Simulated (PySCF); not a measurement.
Compound: C₇H₅FO (charge -1 and doublet state).
Geometry (GFN2-xTB, Å), atoms numbered from 1 in this order:
```xyz
14
C7H5FO angstrom
O     -3.0749   -1.0256   -0.1404
C     -2.3257   -0.0182   -0.0948
C     -0.9176   -0.0168   -0.0386
C     -0.1526   -1.2263   -0.0264
C      1.2115   -1.2237    0.0294
C      1.9352   -0.0245    0.0764
C      1.2261    1.1844    0.0653
C     -0.1368    1.1723    0.0096
F     -0.7817    2.3937    0.0004
H     -2.7929    0.9907   -0.0971
H     -0.7123   -2.1498   -0.0632
H      1.7543   -2.1638    0.0377
H      3.0158   -0.0244    0.1197
H      1.7509    2.1315    0.0999
```

The hyperfine couplings belong to this conformer and change with its torsions.

As a line formula: `c1cccc(c1F)[CH][O-]` [radical] (charge -1).

The calculation used UKS B3LYP, pcH-1 on C F H O, non-relativistic, mean-field spin-orbit, GIAO (PySCF 2.14.0). Whether the extra electron is bound in the gas phase wasn't checked; a finite basis holds it in any case. A GFN2-xTB geometry isn't a minimum of the functional, and hyperfine couplings can be far from their values at a DFT geometry, by a factor of two or more for some ions and for spin on atoms past the first row. Stability of the SCF solution: not tested.

**Question.** Give the principal g shifts and their parts.

**Answer.** 
| Δg (ppm) | 1 | 2 | 3 |
| --- | --- | --- | --- |
| relativistic mass correction | -198 | -198 | -198 |
| gauge correction | -12 | 35 | 36 |
| orbital Zeeman/spin–orbit | -21 | 2033 | 3208 |
| total | -231 | 1870 | 3046 |

So g = 2.00209, 2.00419, 2.00537 and g_iso = 2.00388; the tensor is rhombic: the two nearest values differ by 36 % of g3 − g1. Axes: g1 is normal to the molecular plane and g2 points within 1° of the C6–C7 bond.

**Question.** At 9.604 GHz, how far is the centre of the isotropic spectrum from where a free electron (g = 2.002319) resonates?

**Answer.** B = hν/(g μB) with μB/h = 13.99624 MHz/mT gives 342.69 mT for the free electron and 342.43 mT at g_iso, 0.27 mT lower.

**Question.** How much does each term add to the isotropic shift?

**Answer.** The orbital-Zeeman/spin–orbit term 1740, the mass correction -198 and the gauge correction 20 ppm, for a total of 1562 ppm. The orbital-Zeeman/spin–orbit term is the largest in size. The mass correction is the same along every axis, so the anisotropy comes from the other two: their spans along these axes are 48 (gauge) and 3229 ppm (orbital Zeeman/spin–orbit).

**Question.** What are the electron Larmor frequencies g μB B/h along the three axes at 340 mT?

**Answer.** 9.5274, 9.5374, 9.5430 GHz for g1, g2 and g3, a range of 15.6 MHz.

**Question.** In a frozen sample, at which fields do the three g values resonate at 9.5, 34, 94 and 263 GHz (hyperfine left aside), and which band first spreads them over more than twice a line width of 0.5 mT?

**Answer.** 
```csv
band,GHz,B(g3) mT,B(g2) mT,B(g1) mT,spread mT
X,9.5,338.47,338.67,339.02,0.55
Q,34.0,1211.36,1212.07,1213.34,1.98
W,94.0,3349.06,3351.02,3354.54,5.48
J,263.0,9370.24,9375.74,9385.58,15.34
```

The spread grows in proportion to the frequency. Q band is the first where it exceeds 1.0 mT.

The Mulliken spin populations are largest on C6 (+0.34), O1 (+0.24), C4 (+0.22) and C2 (+0.19). Four atoms exceed +0.15. The positive populations add up to 1.19 and the negative ones to -0.19, together 2S = 1.

The HOMO–LUMO gaps are 2.95 eV among the α and 4.70 eV among the β orbitals.

The SMILES draws the unpaired electron on C2; the largest computed Mulliken spin population is on C6 (0.34 against 0.19).

The PySCF run behind this (14 atoms in its input) needed 84 s on one thread of Arm Neoverse V2, with a peak memory of 1 GiB. The host was shared with other jobs, which can slow a run.
